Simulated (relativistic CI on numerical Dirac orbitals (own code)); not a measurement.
**Level scheme of Rf54+**

These numbers are calculated, not measured: Dirac-Coulomb-Breit CI, KLI orbitals optimised for each configuration, model QED (radiative potential, 1s self-energy scaled to tabulated hydrogen-like ionisation energies), unscaled Slater integrals (own radial code, finite nucleus).

Configurations in the expansion (outside the closed core [Ar] 3d10): 4s2.4p6.4d10.4f4, 4s2.4p6.4d10.4f3.5s, 4s2.4p5.4d10.4f5, 4s2.4p6.4d10.4f2.5s2, 4s.4p6.4d10.4f5, 4s2.4p6.4d10.4f2.5s.5p, 4s2.4p6.4d10.4f3.5d, 4s2.4p6.4d9.4f3.5s2, 4s2.4p6.4d10.4f2.5p2, 4s2.4p6.4d10.4f3.6s. Levels of other configurations are missing.

The lowest level is 4s2.4p6.4d10.4f4 3H_4, with 40 % of that term; Hund's rules for 4s2.4p6.4d10.4f4 give 5I with J = 4, of which the calculation keeps J, while another term leads.

| No. | Configuration | Term | J | E (cm⁻¹) | % | Next component (%) | jj configuration (%) |
| --- | --- | --- | --- | --- | --- | --- | --- |
| 1 | 4s2.4p6.4d10.4f4 | 3H | 4 | 0 | 40 | 37 5I | 4f5/2^4 (96) |
| 2 | 4s2.4p6.4d10.4f4 | 3F | 2 | 56778 | 38 | 17 3D | 4f5/2^4 (99) |
| 3 | 4s2.4p6.4d10.4f4 | 3P | 0 | 179134 | 59 | 28 5D | 4f5/2^4 (97) |
| 4 | 4s2.4p6.4d10.4f4 | 5I | 5 | 196413 | 67 | 26 3H | 4f5/2^3 4f7/2 (97) |
| 5 | 4s2.4p6.4d10.4f4 | 5I | 4 | 228940 | 36 | 19 3G | 4f5/2^3 4f7/2 (95) |
| 6 | 4s2.4p6.4d10.4f4 | 5F | 1 | 242789 | 58 | 35 3D | 4f5/2^3 4f7/2 (99) |
| 7 | 4s2.4p6.4d10.4f4 | 3K | 6 | 245802 | 43 | 27 5I | 4f5/2^3 4f7/2 (93) |
| 8 | 4s2.4p6.4d10.4f4 | 3L | 7 | 253711 | 38 | 34 3K | 4f5/2^3 4f7/2 (96) |
| 9 | 4s2.4p6.4d10.4f4 | 3G | 3 | 258042 | 46 | 22 5F | 4f5/2^3 4f7/2 (99) |
| 10 | 4s2.4p6.4d10.4f4 | 3M | 8 | 258988 | 34 | 27 1L | 4f5/2^3 4f7/2 (98) |
| 11 | 4s2.4p6.4d10.4f4 | 5G | 2 | 262230 | 39 | 16 3D | 4f5/2^3 4f7/2 (99) |
| 12 | 4s2.4p6.4d10.4f4 | 5G | 3 | 270115 | 37 | 32 3F | 4f5/2^3 4f7/2 (99) |
| 13 | 4s2.4p6.4d10.4f4 | 3P | 2 | 282472 | 30 | 20 5S | 4f5/2^3 4f7/2 (96) |
| 14 | 4s2.4p6.4d10.4f4 | 3I | 5 | 303617 | 24 | 23 3G | 4f5/2^3 4f7/2 (96) |
| 15 | 4s2.4p6.4d10.4f4 | 3F | 4 | 338189 | 28 | 24 1G | 4f5/2^3 4f7/2 (95) |
| 16 | 4s2.4p6.4d10.4f4 | 5D | 1 | 364803 | 59 | 41 3P | 4f5/2^3 4f7/2 (98) |
| 17 | 4s2.4p6.4d10.4f4 | 5G | 4 | 387641 | 21 | 20 3G | 4f5/2^3 4f7/2 (86) |
| 18 | 4s2.4p6.4d10.4f4 | 3H | 6 | 391550 | 30 | 23 1I | 4f5/2^3 4f7/2 (93) |
| 19 | 4s2.4p6.4d10.4f4 | 3G | 5 | 417819 | 26 | 23 3H | 4f5/2^3 4f7/2 (82) |
| 20 | 4s2.4p6.4d10.4f4 | 3F | 3 | 421123 | 26 | 22 5D | 4f5/2^3 4f7/2 (86) |
| 21 | 4s2.4p6.4d10.4f4 | 5D | 2 | 421502 | 36 | 16 3F | 4f5/2^3 4f7/2 (83) |
| 22 | 4s2.4p6.4d10.4f4 | 5I | 6 | 424171 | 59 | 27 3K | 4f5/2^2 4f7/2^2 (95) |
| 23 | 4s2.4p6.4d10.4f4 | 5I | 7 | 451149 | 48 | 33 3L | 4f5/2^2 4f7/2^2 (94) |
| 24 | 4s2.4p6.4d10.4f4 | 3M | 8 | 463435 | 39 | 32 3K | 4f5/2^2 4f7/2^2 (96) |
| 25 | 4s2.4p6.4d10.4f4 | 3H | 4 | 472199 | 27 | 21 5F | 4f5/2^2 4f7/2^2 (97) |
| 26 | 4s2.4p6.4d10.4f4 | 3G | 5 | 475172 | 19 | 19 5I | 4f5/2^2 4f7/2^2 (94) |
| 27 | 4s2.4p6.4d10.4f4 | 5F | 2 | 481312 | 58 | 32 1D | 4f5/2^2 4f7/2^2 (98) |
| 28 | 4s2.4p6.4d10.4f4 | 3G | 3 | 485112 | 44 | 27 5F | 4f5/2^2 4f7/2^2 (99) |
| 29 | 4s2.4p6.4d10.4f4 | 3P | 1 | 495499 | 62 | 26 5F | 4f5/2^2 4f7/2^2 (98) |
| 30 | 4s2.4p6.4d10.4f4 | 3M | 9 | 499094 | 73 | 27 3L | 4f5/2^2 4f7/2^2 (100) |
| 31 | 4s2.4p6.4d10.4f4 | 5S | 2 | 499224 | 41 | 22 1D | 4f5/2^2 4f7/2^2 (93) |
| 32 | 4s2.4p6.4d10.4f4 | 3L | 8 | 503877 | 60 | 34 1L | 4f5/2^2 4f7/2^2 (98) |
| 33 | 4s2.4p6.4d10.4f4 | 3F | 4 | 510051 | 43 | 18 5F | 4f5/2^2 4f7/2^2 (97) |
| 34 | 4s2.4p6.4d10.4f4 | 3P | 0 | 516907 | 90 | 9 5D | 4f5/2^2 4f7/2^2 (99) |
| 35 | 4s2.4p6.4d10.4f4 | 3H | 5 | 518723 | 39 | 25 3I | 4f5/2^2 4f7/2^2 (94) |
| 36 | 4s2.4p6.4d10.4f4 | 3I | 6 | 519638 | 48 | 31 3H | 4f5/2^2 4f7/2^2 (97) |
| 37 | 4s2.4p6.4d10.4f4 | 3F | 2 | 522310 | 39 | 29 5G | 4f5/2^2 4f7/2^2 (98) |
| 38 | 4s2.4p6.4d10.4f4 | 5G | 4 | 530654 | 31 | 19 1G | 4f5/2^2 4f7/2^2 (86) |
| 39 | 4s2.4p6.4d10.4f4 | 3I | 7 | 530889 | 37 | 32 1K | 4f5/2^2 4f7/2^2 (97) |
| 40 | 4s2.4p6.4d10.4f4 | 3D | 3 | 532119 | 38 | 37 3F | 4f5/2^2 4f7/2^2 (93) |
| 41 | 4s2.4p6.4d10.4f4 | 1I | 6 | 539385 | 34 | 30 3H | 4f5/2^2 4f7/2^2 (93) |
| 42 | 4s2.4p6.4d10.4f4 | 1N | 10 | 549916 | 56 | 44 3M | 4f5/2^2 4f7/2^2 (97) |
| 43 | 4s2.4p6.4d10.4f4 | 3H | 4 | 564169 | 39 | 28 3F | 4f5/2^2 4f7/2^2 (99) |
| 44 | 4s2.4p6.4d10.4f4 | 3H | 5 | 571474 | 27 | 26 3I | 4f5/2^2 4f7/2^2 (89) |
| 45 | 4s2.4p6.4d10.4f4 | 3K | 6 | 571680 | 40 | 31 5G | 4f5/2^2 4f7/2^2 (95) |
| 46 | 4s2.4p6.4d10.4f4 | 3H | 5 | 584815 | 33 | 16 3G | 4f5/2^2 4f7/2^2 (87) |
| 47 | 4s2.4p6.4d10.4f4 | 5D | 2 | 587671 | 48 | 19 3F | 4f5/2^2 4f7/2^2 (93) |
| 48 | 4s2.4p6.4d10.4f4 | 3G | 4 | 589476 | 53 | 23 3H | 4f5/2^2 4f7/2^2 (96) |
| 49 | 4s2.4p6.4d10.4f4 | 3G | 3 | 592400 | 50 | 33 3F | 4f5/2^2 4f7/2^2 (91) |
| 50 | 4s2.4p6.4d10.4f4 | 5D | 3 | 594546 | 40 | 27 3F | 4f5/2^2 4f7/2^2 (92) |
| 51 | 4s2.4p6.4d10.4f4 | 1L | 8 | 598900 | 53 | 44 3K | 4f5/2^2 4f7/2^2 (99) |
| 52 | 4s2.4p6.4d10.4f4 | 5D | 0 | 609834 | 57 | 27 1S | 4f5/2^2 4f7/2^2 (95) |
| 53 | 4s2.4p6.4d10.4f4 | 3K | 7 | 611605 | 57 | 40 3I | 4f5/2^2 4f7/2^2 (98) |
| 54 | 4s2.4p6.4d10.4f4 | 3H | 5 | 638043 | 43 | 21 3G | 4f5/2^2 4f7/2^2 (89) |
| 55 | 4s2.4p6.4d10.4f4 | 1I | 6 | 641963 | 46 | 31 3I | 4f5/2^2 4f7/2^2 (94) |
| 56 | 4s2.4p6.4d10.4f4 | 3G | 3 | 641970 | 33 | 28 3F | 4f5/2^2 4f7/2^2 (92) |
| 57 | 4s2.4p6.4d10.4f4 | 3G | 4 | 650684 | 32 | 25 3F | 4f5/2^2 4f7/2^2 (92) |
| 58 | 4s2.4p6.4d10.4f4 | 3P | 2 | 657173 | 36 | 25 3F | 4f5/2^2 4f7/2^2 (90) |
| 59 | 4s2.4p6.4d10.4f4 | 3K | 7 | 668210 | 47 | 39 5I | 4f5/2 4f7/2^3 (96) |
| 60 | 4s2.4p6.4d10.4f4 | 3P | 1 | 669372 | 48 | 36 3D | 4f5/2^2 4f7/2^2 (91) |
| 61 | 4s2.4p6.4d10.4f4 | 5I | 8 | 685061 | 46 | 24 1L | 4f5/2 4f7/2^3 (94) |
| 62 | 4s2.4p6.4d10.4f4 | 3H | 4 | 696964 | 31 | 26 3G | 4f5/2^2 4f7/2^2 (69) |
| 63 | 4s2.4p6.4d10.4f4 | 3F | 2 | 711175 | 45 | 28 3P | 4f5/2^2 4f7/2^2 (60) |
| 64 | 4s2.4p6.4d10.4f4 | 3H | 6 | 719872 | 57 | 17 3I | 4f5/2 4f7/2^3 (52) |
| 65 | 4s2.4p6.4d10.4f4 | 3L | 9 | 727230 | 73 | 27 3M | 4f5/2 4f7/2^3 (100) |
| 66 | 4s2.4p6.4d10.4f4 | 3I | 5 | 733103 | 24 | 23 5F | 4f5/2 4f7/2^3 (95) |
| 67 | 4s2.4p6.4d10.4f4 | 3G | 4 | 733365 | 30 | 27 3H | 4f5/2 4f7/2^3 (76) |
| 68 | 4s2.4p6.4d10.4f4 | 3D | 1 | 734970 | 56 | 27 3P | 4f5/2 4f7/2^3 (98) |
| 69 | 4s2.4p6.4d10.4f4 | 3F | 3 | 737782 | 40 | 36 3D | 4f5/2 4f7/2^3 (98) |
| 70 | 4s2.4p6.4d10.4f4 | 3F | 2 | 748366 | 40 | 36 3P | 4f5/2 4f7/2^3 (68) |

Energies count from the lowest computed level. Filled j subshells are mostly left out of the jj labels.

The mean weight of the leading LS term, summed over parents, in these 70 levels is 43 %, and that of the leading jj configuration (from the same eigenvectors) 93 %, so jj coupling describes them better and the LS labels are nominal.

At this charge energies of transitions that change n are usually good to better than 1 %, and those within a shell (Δn = 0) to a few per cent.

LS names give the leading component of a level, which can be under half, so a name can repeat, a term be missing and a line seem to break the LS rules.

The calculation behind this took 1.3 s of wall time on one thread (processor not recorded).
